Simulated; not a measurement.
The mean radii <r> (bohr) of the occupied orbitals of an atom or ion are listed with their occupations. Calculated with a radial shooting solver on a logarithmic mesh with Libxc functionals: scalar-relativistic Kohn-Sham, PBE, spin-polarised, spherical densities, point nucleus.

orbital  occ.      <r>
1s down     1  0.01081
1s up       1  0.01081
2s up       1  0.04540
2s down     1  0.04540
2p up       3  0.04466
2p down     3  0.04466
3s up       1   0.1180
3s down     1   0.1180
3p up       3   0.1263
3p down     3   0.1263
3d up       5   0.1159
3d down     5   0.1159
4s up       1   0.2523
4s down     1   0.2523
4p up       3   0.2796
4p down     3   0.2796
4d up       5   0.2886
4d down     5   0.2886
4f up       7   0.2761
4f down     7   0.2761
5s up       1   0.5041
5s down     1   0.5038
5p up       3   0.5778
5p down     3   0.5775
5d up       5   0.6565
5d down     5   0.6564
6s up       1    1.040
6s down     1    1.042
6p up       3    1.255
5f up       7   0.8149
6p down     3    1.259
5f down     5   0.8169

Name the element and its charge. Open shells, if any, are filled with parallel spins first.

Answer. Z = 106, seaborgium, charge +8: Sg8+ in [Rn] 5f12. The 1s radius gives Z: for a bare nucleus <r> = (2 gamma + 1)/(2Z) with gamma = sqrt(1 - (Z/c)^2), 0.0107 bohr for Z = 106, and screening makes it slightly larger (0.01081 here). The occupations add up to 98, and the charge is Z minus that.

Time and hardware: the run behind this took 0.36 s (wall time) on one thread (processor not recorded).
